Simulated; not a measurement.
Species: C₄H₈F (charge 0, doublet). It need not be the lowest isomer of its formula. 
Geometry from a B3LYP-D3(BJ)/def2-TZVP optimisation:
SMILES: CCC[CH]F
```xyz
13

C      2.3583     0.0081     0.0880
C      0.9293    -0.4934    -0.0917
C     -0.0764     0.6623    -0.2804
C     -1.4796     0.2271    -0.4305
F     -2.0400    -0.3366     0.6674
H      2.6869     0.5841    -0.7805
H      2.4400     0.6553     0.9644
H      3.0550    -0.8214     0.2204
H      0.6268    -1.0828     0.7768
H      0.8726    -1.1596    -0.9570
H      0.0014     1.3409     0.5768
H      0.1950     1.2399    -1.1690
H     -1.9075    -0.1521    -1.3512
```
Charge 0, spin multiplicity 2.

Computed values are from the program. Cores are frozen in the correlated levels unless marked. Open shells are spin-unrestricted. Spin-orbit coupling is left out. No relativistic terms. CBS(X,Y): correlation extrapolated as X^-3; Hartree-Fock from the larger set. [CCSD(T)-MP2]/basis is that difference in the basis named.

```json
{
  "atomisation energy De": "1202.0 kcal/mol at RI-MP2/CBS(cc-pVTZ,cc-pVQZ)+[CCSD(T)-MP2]/cc-pVTZ",
  "total_energy": "-256.7463 Eh at RI-MP2/CBS(cc-pVTZ,cc-pVQZ)+[CCSD(T)-MP2]/cc-pVTZ",
  "dipole_moment": "1.68 D at wB97M-V/def2-TZVPD",
  "T1 diagnostic": "0.012 at CCSD/cc-pVTZ"
}
```
